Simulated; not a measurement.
`C[SiH](N)[AlH][Cl]` + CH₄ → `C[SiH](C)[AlH][Cl]` + NH₃  (formal exchange of groups at the Si–N bond)

Gas-phase electronic energies from the program, PBE0-D4/def2-TZVP geometries. CBS: MP2 limit from def2 TZ/QZ plus the TZ coupled-cluster correction, frozen cores. This one scheme is used for every species. DFT in def2-TZVPP. B3LYP here is the variant with VWN-RPA as its local correlation; programs differ in this. Each species was taken in one conformer, which may not be the lowest.

```json
{"level": "PBE-D4", "ΔE (kJ/mol)": "44.2", "difference from CCSD(T)/CBS": "-4.3"}
{"level": "r2SCAN-D4", "ΔE (kJ/mol)": "49.4", "difference from CCSD(T)/CBS": "0.9"}
{"level": "PBE0-D4", "ΔE (kJ/mol)": "45.7", "difference from CCSD(T)/CBS": "-2.8"}
{"level": "B3LYP-D4", "ΔE (kJ/mol)": "52.6", "difference from CCSD(T)/CBS": "4.1"}
{"level": "ωB97X-V", "ΔE (kJ/mol)": "50.0", "difference from CCSD(T)/CBS": "1.5"}
{"level": "ωB97M-V", "ΔE (kJ/mol)": "49.7", "difference from CCSD(T)/CBS": "1.2"}
{"level": "B2PLYP", "ΔE (kJ/mol)": "53.0", "difference from CCSD(T)/CBS": "4.5"}
{"level": "PBE", "ΔE (kJ/mol)": "44.8", "difference from CCSD(T)/CBS": "-3.7"}
{"level": "r2SCAN", "ΔE (kJ/mol)": "49.7", "difference from CCSD(T)/CBS": "1.2"}
{"level": "PBE0", "ΔE (kJ/mol)": "46.4", "difference from CCSD(T)/CBS": "-2.1"}
{"level": "B3LYP", "ΔE (kJ/mol)": "53.6", "difference from CCSD(T)/CBS": "5.1"}
{"level": "HF/def2-TZVPP", "ΔE (kJ/mol)": "59.7", "difference from CCSD(T)/CBS": "11.2"}
{"level": "MP2/def2-TZVPP", "ΔE (kJ/mol)": "50.1", "difference from CCSD(T)/CBS": "1.6"}
{"level": "SCS-MP2/def2-TZVPP", "ΔE (kJ/mol)": "52.0", "difference from CCSD(T)/CBS": "3.5"}
{"level": "CCSD/def2-TZVPP", "ΔE (kJ/mol)": "49.8", "difference from CCSD(T)/CBS": "1.3"}
{"level": "CCSD(T)/def2-TZVPP", "ΔE (kJ/mol)": "48.4", "difference from CCSD(T)/CBS": "-0.1"}
{"level": "HF/def2-QZVPP", "ΔE (kJ/mol)": "60.1", "difference from CCSD(T)/CBS": "11.6"}
{"level": "MP2/def2-QZVPP", "ΔE (kJ/mol)": "50.3", "difference from CCSD(T)/CBS": "1.8"}
{"level": "SCS-MP2/def2-QZVPP", "ΔE (kJ/mol)": "52.3", "difference from CCSD(T)/CBS": "3.8"}
{"level": "HF/CBS(def2)", "ΔE (kJ/mol)": "60.1", "difference from CCSD(T)/CBS": "11.6"}
{"level": "MP2/CBS(def2)", "ΔE (kJ/mol)": "50.3", "difference from CCSD(T)/CBS": "1.8"}
{"level": "CCSD/CBS(def2)", "ΔE (kJ/mol)": "49.9", "difference from CCSD(T)/CBS": "1.4"}
{"level": "CCSD(T)/CBS", "ΔE (kJ/mol)": "48.5", "difference from CCSD(T)/CBS": "0"}
```

Largest T1 diagnostic among the species: 0.010.

In def2-TZVPP, CCSD(T) changes the Hartree–Fock value by −11.4 kJ/mol (the triples alone add −1.4 kJ/mol) and MP2 changes it by −9.6 kJ/mol.

CCSD(T)/CBS has its own doubt, a few kJ/mol and more with outer-core shells, so smaller differences from it don't rank the levels.

Wall-clock times of runs on species here (4 to 13 atoms): B97M-V/def2-TZVPP single point (2 runs), 1 to 1.2 s each on 2 threads; PBE0-D4/def2-TZVPP single point (4 runs), 0.25 to 4.9 s each on 2 to 4 threads; r2SCAN-D4/def2-TZVPP single point (4 runs), 0.6 to 7 s each on 2 to 4 threads; CCSD(T)/def2-QZVPP single point (2 runs), 4.8 to 10 s each on 2 threads; MP2/def2-QZVPP single point (2 runs), 27 to 36 s each on 4 threads; CCSD(T)/def2-TZVPP single point (4 runs), 0.55 s to 4.8 min each on 2 to 4 threads. They ran on AMD EPYC 7R13 or Arm Neoverse V1 (where recorded). Some hosts were shared, and the program was a development build.
